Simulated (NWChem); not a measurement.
Molecule: C2H8BFO; SMILES of its parts CB(C)F.O

```xyz
13

B      0.2185    -0.0013     0.1032
F     -0.1360     0.0003     1.4458
C      0.7942    -1.3866    -0.4281
H      0.2171    -2.2599    -0.0769
H      1.8175    -1.5167    -0.0371
H      0.8610    -1.4342    -1.5261
C      0.8095     1.3779    -0.4273
H      0.2420     2.2573    -0.0758
H      0.8772     1.4253    -1.5253
H      1.8341     1.4965    -0.0360
O     -1.4476     0.0082    -0.5917
H     -1.8749     0.7803    -0.1941
H     -1.8845    -0.7573    -0.1915
```
Atoms are numbered in this order, from 1.

Computed with NWChem. Pople sets run with spherical d functions. Structure relaxed at the PBE0/def2-SVP level. No frequency run checked for a minimum. Total energies compare along this basis series because the functional is fixed.

```csv
level,basis functions,energy (Ha),highest occupied level (eV),orbital gap (eV),dipole (D),relative time
PBE/STO-3G,33,-276.9047,-1.91,6.94,3.89,1
PBE/3-21G,61,-279.1578,-5.79,6.14,3.65,1
PBE/6-31G*,86,-280.6568,-5.91,5.92,3.31,3
PBE/6-31+G*,106,-280.6798,-6.40,5.06,3.17,5
PBE/6-311G**,138,-280.7639,-6.32,5.56,3.29,7
PBE/6-311++G**,166,-280.7723,-6.49,5.04,3.14,20
```

Relative times are rough (shared machine, one core).
